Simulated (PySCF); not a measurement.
Method used: PySCF, delta-SCF UKS SCAN, pcX-2 on the ionised atom, pcseg-1 elsewhere, spin-free X2C. Geometries: PBE0-D3(BJ)/def2-SVP; isolated species, one conformer each. Values against the vacuum level.

Question: Order these sites by rising C 1s binding energy.
A. C7 in `[CH3:1][N:2]1[CH2:3][CH2:4][N:5]([CH3:6])[C:7]1=[O:8]`
B. C3 in `[N:1]#[C:2][C@@H:3]1[CH2:4][S:5]1`
C. C4 in `[cH:1]1[cH:2][s:3][cH:4][n:5]1`
D. Carbon in `COBF` (CH4BFO)
E. C1 in `[CH2:1]=[CH:2][C@@H:3]1[O:4][GeH2:5][O:6][C@H:7]1[C:8]#[N:9]`
F. C5 in `[cH:1]1[cH:2][n:3][s:4][cH:5]1`

Answer: E (290.57 eV), F (291.33 eV), C (291.91 eV), D (292.86 eV), B (293.29 eV), A (293.58 eV).

From the lowest up, the atoms are bonded to: C (double bond) and 2 H (290.57); S (aromatic in the SMILES), C (aromatic in the SMILES) and H (291.33); N (aromatic in the SMILES), S (aromatic in the SMILES) and H (291.91); O and 3 H (292.86); S, 2 C and H (293.29); O (double bond) and 2 N (293.58).

Question: Rank by computed O 1s binding energy, lowest first.
A. Oxygen in `CN1CCN(C)C1=O`
B. O4 in `[CH2:1]=[CH:2][C@@H:3]1[O:4][GeH2:5][O:6][C@H:7]1[C:8]#[N:9]`
C. Oxygen in `COBF` (CH4BFO)

Answer: A (536.39 eV), B (538.17 eV), C (539.35 eV).

From the lowest up, the atoms are bonded to: C (double bond) (536.39); C and Ge (538.17); C and B (539.35).

Time and hardware: 6 timed runs behind this (inputs of 8 to 18 atoms) needed 15 s to 2.3 min of wall time each (median 29 s), on one thread of Arm Neoverse V1 (where recorded). Some hosts were shared with other jobs, which can slow a run.
